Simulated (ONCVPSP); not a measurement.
How hard is this Zn ONCV potential?

* Element: Zn (Z = 30)
* Generator: ONCVPSP 4.0.1
* Type: optimised norm-conserving Vanderbilt (ONCV)
* Functional: LDA (Perdew-Wang 92)
* Relativity: scalar-relativistic
* Frozen core: [Ne] 3s2
* Valence charge: 18
* Reference configuration: 3p6 3d10 4s2
* Partial waves: 4s: rc 1.85 bohr, ncon 5, nbas 10, qcut 3.8 1/bohr, 3 projectors, debl 3.7 Ha; 3p: rc 1.15 bohr, ncon 4, nbas 7, qcut 9.3 1/bohr, 2 projectors, debl 3.5 Ha; 3d: rc 1.30 bohr, ncon 4, nbas 8, qcut 13.5 1/bohr, 2 projectors, debl 3 Ha
* Local potential: polynomial inside 0.90 bohr (lpopt 5, dvloc0 7 Ha)
* Core correction: none

For each optimised wave give the share of its norm inside rc, the residual kinetic energy above qcut (Ha) and the cutoffs (Ha) for errors of 10, 1, 0.1 and 0.01 mHa per electron.

```csv
wave,norm inside rc,residual KE,10 mHa,1 mHa,0.1 mHa,0.01 mHa
4s,0.245,3.1e-04,4.0,6.3,11.4,36.5
s projector 2,0.121,4.1e-02,9.3,22.9,87.5,110.5
s projector 3,0.123,4.8e-01,37.7,123.7,138.7,149.9
3p,0.919,6.2e-04,34.1,41.8,95.9,118.2
p projector 2,0.060,1.9e-04,28.8,37.8,45.3,77.3
3d,0.819,5.1e-07,56.4,67.0,75.0,81.7
d projector 2,0.087,9.7e-07,54.9,67.3,76.8,84.2
```

The occupied waves need 67 Ha and 96 Ha for 1 and 0.1 mHa.

Run time: the ONCVPSP run behind this took 4.9 s (wall time) on one thread (processor not recorded).
